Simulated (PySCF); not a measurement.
Isomers of C7H9FO, one GFN2-xTB conformer each. Single-point energies are computed at PBE0/pcSseg-1 (PySCF, gas phase, no added dispersion term), electronic only.

| SMILES | GFN2-xTB relative energy (kJ/mol) |
| --- | --- |
| C=C[C@@H]1C=C(OC)[C@@H]1F | 95.3 |
| C=CC[C@]1(F)C=CCO1 | 0.0 |

Conformers: `[CH2:1]=[CH:2][C@@H:3]1[CH:4]=[C:5]([O:6][CH3:7])[C@@H:8]1[F:9]` with C1–C2–C3–C4 -132°, C4–C5–O6–C7 -177°; `[CH2:1]=[CH:2][CH2:3][C@:4]1([F:5])[CH:6]=[CH:7][CH2:8][O:9]1` with C1–C2–C3–C4 120°, C2–C3–C4–F5 61°, C3–C4–C6–C7 -133°, C6–C7–C8–O9 6°, C7–C8–O9–C4 -12°, C3–C4–O9–C8 140°.

**Question.** What does PBE0/pcSseg-1 give for the same structures?

**Answer.** 
| SMILES | PBE0/pcSseg-1 E (Eh) | PBE0/pcSseg-1 (kJ/mol) | GFN2-xTB (kJ/mol) | point group |
| --- | --- | --- | --- | --- |
| C=CC[C@]1(F)C=CCO1 | -446.63152 | 0.0 | 0.0 | C1 |
| C=C[C@@H]1C=C(OC)[C@@H]1F | -446.58212 | 129.7 | 95.3 | C1 |

Both levels put the same isomer lowest. As drawn, the higher has a four-membered ring, which the lower lacks.

**Question.** Which frontier levels, dipoles and rotational constants go with these structures?

**Answer.** 
| SMILES | HOMO (eV, PBE0/pcSseg-1) | LUMO (eV) | dipole (D) | A, B, C (MHz) |
| --- | --- | --- | --- | --- |
| C=CC[C@]1(F)C=CCO1 | -7.53 | -0.26 | 2.63 | 3237, 1136, 1039 |
| C=C[C@@H]1C=C(OC)[C@@H]1F | -6.68 | 0.00 | 1.40 | 3793, 1008, 859.6 |

Of two timed runs behind this (PBE0/pcSseg-1 NMR shielding; inputs of 18 atoms), the shorter took 27 s of wall time and the longer 44 s, on one thread of AMD EPYC 9R45 or Arm Neoverse V1. The hosts were shared with other jobs, which can slow a run.
